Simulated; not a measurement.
Es5+, configuration [Rn] 5f(5/2: 5, 7/2: 3). All-electron calculation, Dirac Kohn-Sham, PBE, spin-unpolarised, spherical densities, finite nucleus; Fermi nuclear charge, rms radius 5.85 fm (estimated from 0.836 A^(1/3) + 0.57 fm). Program: a radial shooting solver on a logarithmic mesh with Libxc functionals.

Normalised radial functions P(r) = r R(r) (large component), r in bohr:

r            5d5/2    6p3/2
0.0005078   0.0000   0.0005
0.0005865   0.0000   0.0007
0.0006773   0.0000   0.0009
0.0007885   0.0000   0.0011
0.0009107   0.0000   0.0015
0.001052    0.0000   0.0019
0.001215    0.0000   0.0025
0.001403    0.0001   0.0032
0.00162     0.0001   0.0042
0.001886    0.0001   0.0055
0.002178    0.0002   0.0071
0.002515    0.0003   0.0091
0.002905    0.0005   0.0117
0.003355    0.0007   0.0149
0.003874    0.0010   0.0190
0.004511    0.0016   0.0244
0.005209    0.0023   0.0308
0.006016    0.0035   0.0386
0.006948    0.0051   0.0481
0.008024    0.0075   0.0595
0.009267    0.0110   0.0728
0.01079     0.0162   0.0890
0.01246     0.0234   0.1063
0.01439     0.0334   0.1249
0.01662     0.0474   0.1440
0.01919     0.0663   0.1623
0.02234     0.0933   0.1783
0.0258      0.1269   0.1876
0.0298      0.1697   0.1880
0.03441     0.2224   0.1756
0.03974     0.2844   0.1473
0.0459      0.3535   0.1009
0.05343     0.4285   0.0325
0.06171     0.4925  -0.0464
0.07127     0.5366  -0.1299
0.0823      0.5452  -0.2039
0.09505     0.5013  -0.2505
0.1098      0.3912  -0.2519
0.1278      0.1980  -0.1909
0.1476     -0.0463  -0.0748
0.1704     -0.3187   0.0789
0.1968     -0.5687   0.2327
0.2273     -0.7344   0.3382
0.2647     -0.7543   0.3480
0.3056     -0.5917   0.2385
0.353      -0.2604   0.0301
0.4077      0.1855  -0.2208
0.4708      0.6567  -0.4325
0.5437      1.0529  -0.5247
0.633       1.3007  -0.4402
0.731       1.3385  -0.1948
0.8442      1.2066   0.1509
0.975       0.9670   0.5086
1.126       0.6928   0.7933
1.3         0.4436   0.9489
1.514       0.2438   0.9559
1.748       0.1212   0.8377
2.019       0.0522   0.6480
2.332       0.0192   0.4429
2.693       0.0059   0.2660
3.11        0.0015   0.1382
3.621       0.0003   0.0577
4.181       0.0000   0.0208
4.829       0.0000   0.0060

5d5/2: eigenvalue -191.73 eV, 2 radial nodes at r = 0.144, 0.385 bohr, <r> = 0.764 bohr, 90 % of the charge inside 1.11 bohr. 6p3/2: eigenvalue -77.486 eV, 4 radial nodes at r = 0.0568, 0.159, 0.359, 0.795 bohr, <r> = 1.54 bohr, 90 % of the charge inside 2.19 bohr.

The calculation behind this needed 0.28 s of wall time on one thread (processor not recorded).
